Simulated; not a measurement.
Input (wB97X/def2-TZVPD):

Input:
```yaml
crystal:
  periodic: [false, false, false]
  atoms:
    - {symbol: Rb, position_ang: [-0.00000000, -0.00000000, -0.95163916]}
    - {symbol: Cl, position_ang: [0.00000000, 0.00000000, 2.07121463]}
basis:
  gaussian:
    orbitals: def2-TZVPD
hamiltonian:
  xc: {name: wB97X}
total_charge: -1
magnetization: {spin_polarized: true, initial_magnetization: 1}
```

Output:

```
WARN dft: RAYON_NUM_THREADS=1 ignored (pool sized by the plan → 1); use --threads N
Functional definition: wB97X
integrals: 0.05 GiB planned
613 factors; their error is unknown
integrals: 0.08 GiB planned
226 factors; integrals over basis functions are off by at most 4.4e-5 eV
mean field: 0.45 GiB planned
mean field evaluation 1: about -13180.5259 eV, gradient 1.3e1 eV
mean field evaluation 2: about -13181.0779 eV, gradient 1.0e1 eV
mean field evaluation 4: about -13181.4709 eV, gradient 5.6e-1 eV
mean field evaluation 8: about -13181.5100 eV, gradient 9.5e-2 eV
mean field evaluation 16: about -13181.5114 eV, gradient 1.4e-3 eV
mean field evaluation 32: about -13180.4519 eV, gradient 3.3e0 eV
mean field -13181.51144219 eV, -484.4116107510 hartree, gradient 3.8e-5 eV, S^2 0.750262; 5 other end points of the search recorded, 0 dependent functions left out
reference -13181.51144446 eV, -484.4116108347 hartree; 14, 13 occupied and 65, 66 virtual orbitals, 613 factors
Total energy: -13181.51144446 eV, -484.4116108347 hartree
```
